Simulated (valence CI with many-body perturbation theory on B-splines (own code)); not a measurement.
The numbers below are computed, except where a source is named.
Ladder of approximations for Ds6+

Method: relativistic CI+MBPT: four valence electrons over a frozen Dirac-Fock core [Rn] 5f14, a basis of 9 s, 9 p, 10 d, 8 f, 5 g, 3 h, 1 i functions for each j, with the one-electron correlation potential Σ1, the two-electron term Σ2, the three-electron term Σ3, Breit, model QED; selected CI, second order for the rest, scaled by the run's own slope (own B-spline code, finite nucleus).

No measured spectrum was set against this ion. As an estimate, terms of the open shell hold to 2 to 4 % of their energy, and close levels can change places; different configurations can be misplaced against each other by 1,000 to 8,000 cm⁻¹. Core correlation moves these levels by up to 14000 cm⁻¹, and in measured spectra 5 to 20 % of such shifts remained as error; rates that hang on mixing are uncertain with them. The start configuration was taken from a lighter ion of the sequence.

Each rung adds one term. CI alone is the Dirac-Coulomb CI over the frozen core; QED comes last and gives the full result, which names the levels. Energies are above (6d3/2^4) J=0 on the same rung, in cm⁻¹.

Levels are named by their leading jj configuration (3d3/2^4 stands for four electrons in 3d with j = 3/2), which in mixed levels can hold well under half, so a name can repeat and another be missing. Letters in brackets count levels of one name in rising energy.

```tsv
Level	CI alone	Σ1	Σ2	Σ3	Breit	QED	Full
(6d3/2^3 6d5/2) J=1	17745	+2266	+111	+44	-313	+65	19919
(6d3/2^3 6d5/2) J=2	26871	+2808	+218	+18	-382	+81	29614
(6d3/2^3 6d5/2) J=4	28974	+2463	+402	-56	-337	+66	31512
(6d3/2^3 6d5/2) J=3	30814	+2828	+308	-30	-380	+79	33619
(6d3/2^2 6d5/2^2) J=0 [a]	42839	+4593	+1222	-25	-620	+144	48152
(6d3/2^2 6d5/2^2) J=2 [a]	45035	+4270	+1000	+95	-556	+149	49993
(6d3/2^2 6d5/2^2) J=4 [a]	46248	+4688	+640	-7.4	-644	+132	51058
(6d3/2^2 6d5/2^2) J=3 [a]	47840	+4557	+556	-28	-613	+135	52448
(6d3/2^2 6d5/2^2) J=1	49796	+4542	+1679	+142	-564	+218	55813
(6d3/2^2 6d5/2^2) J=5	52114	+4716	+601	-54	-647	+133	56862
(6d3/2^2 6d5/2^2) J=6	55223	+4790	+669	-63	-666	+132	60085
(6d3/2^2 6d5/2^2) J=2 [b]	55047	+4277	+1756	+123	-525	+237	60916
(6d3/2^2 6d5/2^2) J=3 [b]	57568	+4632	+921	-38	-611	+155	62628
(6d3/2^2 6d5/2^2) J=4 [b]	57903	+4854	+1074	-122	-650	+147	63205
(6d3/2^2 6d5/2^2) J=2 [c]	63310	+4522	+2721	+167	-492	+290	70517
(6d3/2^3 7s) J=1	62290	+2899	+4801	+378	+148	+810	71326
(6d3/2^2 6d5/2^2) J=4 [c]	68022	+6024	+1187	-22	-788	+187	74609
(6d3/2^3 7s) J=2	68234	+3952	+4186	+222	-120	+637	77111
(6d3/2 6d5/2^3) J=3 [a]	72390	+6856	+1822	-16	-920	+226	80359
```

The middle columns are the shifts that each term adds.

(1) How does the ionisation energy move along the ladder, and which term matters most?

## Answers

(1) CI alone 81.219, + Σ1 82.938, + Σ2 83.820, + Σ3 83.801, + Breit 83.765, + QED 83.784 eV. The largest step is Σ1, 1.719 eV.

Cost: the run behind this needed 5.3 min on one thread of Intel Xeon at 2.3 GHz. The host was shared with other jobs, which can slow a run.
